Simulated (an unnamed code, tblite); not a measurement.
Cost and result up the ladder for [Cu(SeMe)2]- (C2H6CuSe2⁻) (11 atoms). Charge -1, multiplicity 1. Geometry: B3LYP-D4/def2-SVPD.

```xyz
11

Cu    0.190   -0.847    0.745
Se   -1.415    0.053    2.152
C    -0.851    1.962    2.092
H     0.146    2.085    2.536
H    -1.572    2.563    2.664
H    -0.825    2.326    1.057
Se    1.790   -1.721   -0.685
C     0.773   -1.618   -2.395
H    -0.105   -2.276   -2.364
H     1.430   -1.937   -3.217
H     0.439   -0.590   -2.585
```

The unnamed code on 4 threads of Arm Neoverse N1 on a shared host; xTB runs through tblite. Times are rough, summed over both states, and most runs start from the orbitals of an earlier one. PBE0-D4/def2-TZVPD serves as the yardstick here, not as an exact answer. The other state is a triplet at its own geometry.

The xTB rows come from tblite. Correlated methods freeze 29 core orbitals; core or outer-core shells of Se are correlated, in sets that lack core-valence functions. At PBE0-D4/def2-TZVPD a singlet of charge -1 lies 2.59 eV below the triplet, each at its own geometry.

Second-order perturbation terms are unreliable where d shells bring near-degenerate states, and here MP2/def2-TZVPD lies more than 0.4 eV from the median of the functionals without such a term.

Correlated methods converge slowly with the basis.

xTB has no spin-polarisation term.

```json
{"level": "r2SCANh-D4/def2-TZVPD", "functions": "290", "triplet − singlet (eV)": "2.44", "difference from PBE0-D4/def2-TZVPD (eV)": "-0.16", "remarks": "HOMO above zero (triplet)"}
{"level": "GFN2-xTB", "functions": "41", "triplet − singlet (eV)": "4.38", "difference from PBE0-D4/def2-TZVPD (eV)": "1.79", "remarks": "–"}
{"level": "GFN1-xTB", "functions": "47", "triplet − singlet (eV)": "3.79", "difference from PBE0-D4/def2-TZVPD (eV)": "1.20", "remarks": "–"}
{"level": "r2SCAN-D4/def2-TZVPD", "functions": "290", "triplet − singlet (eV)": "2.37", "difference from PBE0-D4/def2-TZVPD (eV)": "-0.22", "remarks": "HOMO above zero (triplet)"}
{"level": "PBE-D4/def2-TZVPD", "functions": "290", "triplet − singlet (eV)": "2.41", "difference from PBE0-D4/def2-TZVPD (eV)": "-0.18", "remarks": "HOMO above zero (triplet)"}
{"level": "PBE0-D4/def2-TZVPD (with forces)", "functions": "290", "triplet − singlet (eV)": "2.59", "difference from PBE0-D4/def2-TZVPD (eV)": "0.00", "remarks": "HOMO above zero (triplet)"}
{"level": "MP2/def2-TZVPD", "functions": "290", "triplet − singlet (eV)": "4.38", "difference from PBE0-D4/def2-TZVPD (eV)": "1.79", "remarks": "–"}
```

Q: Estimate how long each takes.

A: PBE-D4/def2-TZVPD 29 s; r2SCAN-D4/def2-TZVPD 65 s; PBE0-D4/def2-TZVPD (with forces) 71 s; r2SCANh-D4/def2-TZVPD 80 s; MP2/def2-TZVPD 81 s. On shared hardware such times vary by a factor of up to 3.
